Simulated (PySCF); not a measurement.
HF₂O (SMILES F[OH+]F), charge +1, singlet, geometry from GFN2-xTB; HF/def2-SV(P) (PySCF).

PySCF was given this input:
```python
from pyscf import gto, scf

mol = gto.M(
    atom='''
F    -0.021022    1.090998   -0.294972
O     0.159189    0.002840    0.494662
F    -0.050006   -1.095741   -0.273088
H    -0.634258    0.019968    1.155242
''',
    basis='def2-sv(p)',
    charge=1,
    spin=0,
    verbose=4,
)

mf = scf.RHF(mol)
mf.kernel()
```

It wrote (shortened):

```
PySCF version 2.14.0

[INPUT] verbose = 4
[INPUT] num. atoms = 4
[INPUT] num. electrons = 26
[INPUT] charge = 1
[INPUT] spin (= nelec alpha-beta = 2S) = 0
[INPUT] symmetry False subgroup None
[INPUT] Mole.unit = angstrom
[INPUT] Symbol           X                Y                Z      unit          X                Y                Z       unit  Magmom
[INPUT]  1 F     -0.021022000000   1.090998000000  -0.294972000000 AA   -0.039725822591   2.061687422448  -0.557416294415 Bohr   0.0
[INPUT]  2 O      0.159189000000   0.002840000000   0.494662000000 AA    0.300823612043   0.005366822194   0.934775704230 Bohr   0.0
[INPUT]  3 F     -0.050006000000  -1.095741000000  -0.273088000000 AA   -0.094497644585  -2.070650393457  -0.516061527905 Bohr   0.0
[INPUT]  4 H     -0.634258000000   0.019968000000   1.155242000000 AA   -1.198573912314   0.037734051255   2.183090987595 Bohr   0.0

nuclear repulsion = 84.8758523948497
number of shells = 20
number of NR pGTOs = 76
number of NR cGTOs = 44
basis = def2-sv(p)
ecp = {}

******** <class 'pyscf.scf.hf.RHF'> ********
method = RHF
initial guess = minao
damping factor = 0
level_shift factor = 0
DIIS = <class 'pyscf.scf.diis.CDIIS'>
diis_start_cycle = 1
diis_space = 8
diis_damp = 0
SCF conv_tol = 1e-09
SCF conv_tol_grad = None
SCF max_cycles = 50
direct_scf = True
direct_scf_tol = 1e-13
Set gradient conv threshold to 3.16228e-05
Initial guess from minao.
init E= -274.065589797142
  HOMO = -0.418863863594473  LUMO = -0.0522295310560743  gap/eV = 9.97663
cycle= 1 E= -273.120598521152  delta_E= 0.945  |g|= 1.11  |ddm|=    2
  HOMO = -1.00003718586279  LUMO = -0.377012488751816  gap/eV = 16.95337
cycle= 2 E= -273.239850507163  delta_E= -0.119  |g|= 0.942  |ddm|= 1.16
  HOMO = -0.981803091573863  LUMO = -0.238441714097347  gap/eV = 20.22789
cycle= 3 E= -273.378741103543  delta_E= -0.139  |g|= 0.0953  |ddm|= 0.504
  HOMO = -0.961156823568106  LUMO = -0.197142054230628  gap/eV = 20.78990
cycle= 4 E= -273.382314184285  delta_E= -0.00357  |g|= 0.051  |ddm|= 0.112
  HOMO = -0.967640131535325  LUMO = -0.195655296013093  gap/eV = 21.00678
cycle= 5 E= -273.383347508676  delta_E= -0.00103  |g|= 0.0148  |ddm|= 0.0668
  HOMO = -0.965591108674559  LUMO = -0.193706503667021  gap/eV = 21.00405
cycle= 6 E= -273.383500897506  delta_E= -0.000153  |g|= 0.00376  |ddm|= 0.033
  HOMO = -0.965749663007393  LUMO = -0.193748203434586  gap/eV = 21.00723
cycle= 7 E= -273.383511436674  delta_E= -1.05e-05  |g|= 0.00151  |ddm|= 0.00772
  HOMO = -0.965682683859874  LUMO = -0.193690627443527  gap/eV = 21.00697
cycle= 8 E= -273.383514316495  delta_E= -2.88e-06  |g|= 0.000554  |ddm|= 0.00482
  HOMO = -0.96567154461608  LUMO = -0.193787549690573  gap/eV = 21.00403
cycle= 9 E= -273.383514679904  delta_E= -3.63e-07  |g|= 0.000149  |ddm|= 0.00186
  HOMO = -0.965658740215924  LUMO = -0.193778237682345  gap/eV = 21.00394
cycle= 10 E= -273.383514704932  delta_E= -2.5e-08  |g|= 3.24e-05  |ddm|= 0.000491
  HOMO = -0.965655853860092  LUMO = -0.193775976426398  gap/eV = 21.00392
cycle= 11 E= -273.383514705816  delta_E= -8.83e-10  |g|= 8.46e-06  |ddm|= 7.62e-05
  HOMO = -0.965655046913886  LUMO = -0.193775390758595  gap/eV = 21.00392
Extra cycle  E= -273.383514705858  delta_E= -4.25e-11  |g|= 4.76e-06  |ddm|= 1.06e-05
converged SCF energy = -273.383514705858
```
